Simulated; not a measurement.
Isolated molecules relaxed with PBE0-D4/def2-TZVP; ΔE leaves out vibrations. CBS: MP2 limit from def2 TZ/QZ plus the TZ coupled-cluster correction, frozen cores. Functionals use def2-TZVPP. Each species was taken in one conformer, which may not be the lowest.

Reaction (substitution at a C–O bond): `CO[SiH](S)Cl` + `[AlH2][NH][AlH2]` → `C[N]([AlH2])[AlH2]` + `O[SiH](S)Cl`

```
             level  ΔE (kJ/mol)  difference from CCSD(T)/CBS
       LDA (SPW92)         -7.4                         -7.1
            B97M-V          4.5                          4.8
        r2SCANh-D4          1.0                          1.3
          BHLYP-D4          5.7                          6.0
      CAM-B3LYP-D4          5.1                          5.4
               PBE         -2.5                         -2.2
RPA@PBE/def2-TZVPP          2.7                          3.0
    MP2/def2-TZVPP         -2.1                         -1.8
SCS-MP2/def2-TZVPP          1.3                          1.6
    MP2/def2-QZVPP         -2.6                         -2.3
       CCSD(T)/CBS         -0.3                            0
```

Largest T1 diagnostic among the species: 0.012.

Leaving LDA and LC-ωPBE aside and taking each functional with its dispersion term where it has one, the values, not all of them listed here, spread over 10.3 kJ/mol, from revPBE-D4 to BHLYP-D4. LDA lies −4.9 kJ/mol from PBE without D4. In def2-TZVPP, CCSD(T) changes the Hartree–Fock value by −14.0 kJ/mol (the triples alone add −1.8 kJ/mol) and MP2 changes it by −16.7 kJ/mol. At CCSD(T), def2-SVP lies +5.1 kJ/mol from the extrapolated value and def2-TZVPP +1.0 kJ/mol.

CCSD(T)/CBS has its own doubt, a few kJ/mol and more with outer-core shells, so smaller differences from it don't rank the levels.

Wall times of runs on species here (7 to 11 atoms): revPBE-D4/def2-TZVPP single point (4 runs), 1.4 to 4.3 s each on 2 threads; BHLYP-D4/def2-TZVPP single point (4 runs), 2 to 9 s each on 2 threads; B97M-V/def2-TZVPP single point (4 runs), 5.5 to 16 s each on 2 threads; PBE0-D4/def2-TZVP vibrational analysis (4 runs), 60 s to 3.5 min each on 2 threads, plus one NVIDIA H100 GPU for one of the runs. They ran on various AMD EPYC, Arm Neoverse and Intel Xeon processors. The hosts and some GPUs were shared, and the program was a development build.
